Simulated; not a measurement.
C₁₂H₈CrO₅, that is [CrO(cat)2]- with one electron fewer. The state is a triplet with charge 0. Geometry PBE-D4/def2-SVP, that of the charge -1 doublet; atoms count from 1.

| atom | x (Å) | y (Å) | z (Å) |
| --- | --- | --- | --- |
| Cr1 | -0.445 | 0.227 | -0.951 |
| O2 | -1.092 | 0.560 | -2.339 |
| O3 | -0.729 | 1.712 | 0.171 |
| C4 | 0.318 | 2.540 | 0.254 |
| C5 | 0.340 | 3.771 | 0.929 |
| C6 | 1.533 | 4.525 | 0.936 |
| C7 | 2.684 | 4.052 | 0.284 |
| C8 | 2.672 | 2.813 | -0.391 |
| C9 | 1.487 | 2.059 | -0.408 |
| O10 | 1.325 | 0.867 | -0.992 |
| H11 | -0.571 | 4.122 | 1.438 |
| H12 | 1.559 | 5.494 | 1.460 |
| H13 | 3.609 | 4.651 | 0.300 |
| H14 | 3.564 | 2.422 | -0.904 |
| O15 | 0.304 | -1.496 | -1.079 |
| C16 | -0.466 | -2.465 | -0.572 |
| C17 | -0.200 | -3.842 | -0.629 |
| C18 | -1.111 | -4.740 | -0.034 |
| C19 | -2.263 | -4.266 | 0.617 |
| C20 | -2.533 | -2.883 | 0.688 |
| C21 | -1.637 | -1.984 | 0.089 |
| O22 | -1.752 | -0.651 | 0.082 |
| H23 | 0.709 | -4.192 | -1.142 |
| H24 | -0.913 | -5.823 | -0.080 |
| H25 | -2.964 | -4.980 | 1.078 |
| H26 | -3.429 | -2.492 | 1.194 |

Single mean-field runs in def2-TZVP are fitted with def2-universal-jkfit.

**Question.** Estimate the Mulliken populations from the PBE0/def2-TZVP orbitals of the program.

**Answer.** 
```csv
atom,charge (e),spin (α − β),d electrons
Cr1,1.00,1.25,4.16
O2,-0.46,-0.20,–
O3,-0.39,0.09,–
C4,0.31,0.10,–
C5,-0.23,-0.03,–
C6,-0.09,0.08,–
C7,-0.09,0.08,–
C8,-0.23,-0.03,–
C9,0.31,0.10,–
O10,-0.39,0.09,–
H11,0.14,0.00,–
H12,0.13,0.00,–
H13,0.13,0.00,–
H14,0.14,0.00,–
O15,-0.39,0.09,–
C16,0.31,0.10,–
C17,-0.23,-0.03,–
C18,-0.09,0.08,–
C19,-0.09,0.08,–
C20,-0.23,-0.03,–
C21,0.31,0.10,–
O22,-0.39,0.09,–
H23,0.14,0.00,–
H24,0.13,0.00,–
H25,0.13,0.00,–
H26,0.14,0.00,–
```
Mulliken values depend strongly on the basis.

**Question.** Where does the spin sit?

**Answer.** Summed by element: Cr 1.25, O 0.15, C 0.61, H -0.02, of 2 unpaired in all. Largest on single atoms: Cr1 1.25, O2 -0.20, C16 0.10.

**Question.** And the Mayer bond orders between heavy atoms (over 0.3)?

**Answer.** Cr1–O2 2.05 (1.57 Å); Cr1–O3 0.82 (1.88 Å); Cr1–O10 0.82 (1.88 Å); Cr1–O15 0.82 (1.88 Å); Cr1–O22 0.82 (1.88 Å); O3–C4 1.06 (1.34 Å); C4–C5 1.40 (1.40 Å); C4–C9 1.17 (1.43 Å); C5–C6 1.45 (1.41 Å); C6–C7 1.35 (1.40 Å); C7–C8 1.45 (1.41 Å); C8–C9 1.40 (1.40 Å); C9–O10 1.06 (1.34 Å); O15–C16 1.06 (1.34 Å); C16–C17 1.40 (1.40 Å); C16–C21 1.17 (1.43 Å); C17–C18 1.45 (1.41 Å); C18–C19 1.35 (1.40 Å); C19–C20 1.45 (1.41 Å); C20–C21 1.40 (1.40 Å); C21–O22 1.06 (1.34 Å).
